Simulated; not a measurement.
The numbers below are computed, except where a source is named.
Species: the francium ion Fr+. Configuration: [Rn].

Code: a radial shooting solver on a logarithmic mesh with Libxc functionals. Model: Dirac Kohn-Sham, PBE, spin-unpolarised, spherical densities, point nucleus.

Energy parts (eV):
| part | energy |
|---|---|
| total | -662015.06 |
| kinetic | 789963.43 |
| electron-nucleus | -1690672.93 |
| Hartree | 250474.35 |
| exchange-correlation | -11779.92 |

Orbitals (lengths in bohr, moments of r in powers of bohr; r(90%) holds 90 % of the orbital's charge):
\begin{tabular}{lrrrrr}
orbital & occ. & eigenvalue (eV) & <r> & <r^2> & r(90%) \\ \hline
1s1/2 & 2 & -101216.7 & 0.01479 & 0.0003051 & 0.0272 \\
2s1/2 & 2 & -18501.12 & 0.06144 & 0.004539 & 0.0968 \\
2p1/2 & 2 & -17802.80 & 0.05011 & 0.003164 & 0.0843 \\
2p3/2 & 4 & -14892.56 & 0.05967 & 0.004337 & 0.0970 \\
3s1/2 & 2 & -4566.534 & 0.1598 & 0.02936 & 0.236 \\
3p1/2 & 2 & -4250.718 & 0.1506 & 0.02654 & 0.227 \\
3p3/2 & 4 & -3590.323 & 0.1679 & 0.03276 & 0.251 \\
3d3/2 & 4 & -3081.845 & 0.1453 & 0.02477 & 0.226 \\
3d5/2 & 6 & -2944.303 & 0.1505 & 0.02644 & 0.233 \\
4s1/2 & 2 & -1108.534 & 0.3499 & 0.1383 & 0.501 \\
4p1/2 & 2 & -968.9759 & 0.3495 & 0.1392 & 0.507 \\
4p3/2 & 4 & -801.9198 & 0.3849 & 0.1684 & 0.557 \\
4d3/2 & 4 & -577.2602 & 0.3850 & 0.1710 & 0.572 \\
4d5/2 & 6 & -546.1950 & 0.3960 & 0.1807 & 0.587 \\
4f5/2 & 6 & -252.5358 & 0.3945 & 0.1839 & 0.618 \\
4f7/2 & 8 & -244.9179 & 0.4002 & 0.1892 & 0.626 \\
5s1/2 & 2 & -226.0396 & 0.7505 & 0.6301 & 1.06 \\
5p1/2 & 2 & -174.8772 & 0.7893 & 0.7004 & 1.13 \\
5p3/2 & 4 & -139.1025 & 0.8719 & 0.8545 & 1.25 \\
5d3/2 & 4 & -65.4870 & 1.017 & 1.180 & 1.50 \\
5d5/2 & 6 & -60.5242 & 1.049 & 1.259 & 1.55 \\
6s1/2 & 2 & -33.5229 & 1.764 & 3.490 & 2.53 \\
6p1/2 & 2 & -20.7850 & 2.044 & 4.726 & 2.98 \\
6p3/2 & 4 & -16.1735 & 2.323 & 6.111 & 3.40 \\
\end{tabular}

The highest occupied level is 6p3/2 at -16.174 eV. Summed over all electrons, <r^2> = 65.38 bohr^2, which gives a Langevin (diamagnetic) susceptibility term of -51.8 x 10^-6 cm^3/mol.

Timing: the run behind this took 0.25 s (wall time) on one thread (processor not recorded).
